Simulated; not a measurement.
Reactions of `NCN=CS`.

Computed with an electronic-structure code on PBE0-D4/def2-TZVP structures; ΔE is electronic, products minus reactants. CBS: MP2 limit from def2 TZ/QZ plus the TZ coupled-cluster correction, frozen cores. This one scheme is used for every species, atoms too. Double bonds are as drawn, so ΔE can hold a change between cis and trans. No spin–orbit coupling; open shells (•) take unrestricted orbitals. Spin–orbit coupling would lower the free atoms: a little for C, S. Each species was taken in one conformer, which may not be the lowest.

(1) Order these by ΔE at CCSD(T)/CBS, lowest first. (Estimate.)
A. `NC/N=C/S` → 2 C• + 6 H• + 2 N• + S•
B. `NC/N=C/S` + H₂ → `C/N=C/S` + NH₃
C. `NC/N=C/S` + `CBS` → `CBSCN` + `N=CS`
D. `NC/N=C/S` + H₂S → `NCS` + `N=CS`
E. `NC/N=C/S` + BH₃ → `B/C=N/CN` + H₂S

Largest T1 diagnostic: 0.014, for `N=CS`.

Results:

(1) B (-0.81 eV), E (-0.31 eV), C (-0.07 eV), D (+0.13 eV), A (+41.73 eV).

Wall-clock times of runs on species here: PBE0-D4/def2-TZVP vibrational analysis (8 runs), 0.15 s to 2.2 min each. They ran on 2 to 4 threads of various AMD EPYC and Arm Neoverse processors (where recorded). Some shared hosts; development build.
